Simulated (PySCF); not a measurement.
Question: What does the PBE0-D3(BJ)/def2-SVP structure of RuCp(CO)2F (`[O+]#[C-]->[Ru+]1234([F])(<-[C-]#[O+])<-[cH]5[cH]->1[cH]->2[cH-]->3[cH]->45`) look like in three dimensions? (Singlet state.)

Answer: 
```xyz
16
C7H5FO2Ru angstrom
Ru    -0.0881   -0.0967   -0.7583
C     -1.2214    0.1081    1.1821
C     -0.1579    1.0758    1.1070
C      1.0755    0.3724    1.0544
C      0.7867   -1.0380    1.0989
C     -0.6221   -1.1776    1.1763
H     -2.2866    0.3208    1.2462
H     -0.2753    2.1585    1.1249
H      2.0667    0.8229    1.0270
H      1.5135   -1.8477    1.0884
H     -1.1631   -2.1223    1.1375
C      1.3713   -0.1420   -1.9174
O      2.3055   -0.1429   -2.5780
C     -0.9255    1.1985   -1.8023
O     -1.4328    2.0442   -2.3830
F     -0.9807   -1.5680   -1.7371
```

Any rigid rotation of these coordinates is as good. Atoms count from 1 in this order. Ru1 (ruthenium bonded to 7 C and F) has angles from 36.4° to 158.4°. The 7 C–Ru bonds span 1.862 Å (Ru1–C14) to 2.279 Å (Ru1–C6), a spread of 0.417 Å. The C–C distances run from 1.418 Å (C5–C6) to 1.440 Å (C4–C5), a spread of 0.022 Å.

Bonds between heavy atoms (Å): Ru1–C2 2.256, Ru1–C3 2.204, Ru1–C4 2.204, Ru1–C5 2.258, Ru1–C6 2.279, Ru1–C12 1.864, Ru1–C14 1.862, Ru1–F16 1.980, C2–C3 1.440, C2–C6 1.419, C3–C4 1.421, C4–C5 1.440, C5–C6 1.418, C12–O13 1.144, C14–O15 1.144.

Theory: PySCF 2.14.0, PBE0-D3(BJ)/def2-SVP geometry optimisation, gas phase, def2 core potentials past Kr.

Point group: Cs (every atom within 0.08 Å of its image). No PBE0-D3(BJ)/def2-SVP frequencies stand behind this structure, so it isn't proved a minimum. Torsions: Ru1–C2–C3–Ru1 0°, Ru1–C2–C6–Ru1 0°, Ru1–C3–C4–Ru1 0°, Ru1–C4–C5–Ru1 0°, Ru1–C5–C6–Ru1 0°.

Cost: the PBE0-D3(BJ)/def2-SVP geometry optimisation behind this (16 atoms in its input) took 6.8 min of wall time on one thread of Arm Neoverse V1, with a peak memory of 0.93 GiB. The host was shared with other jobs.
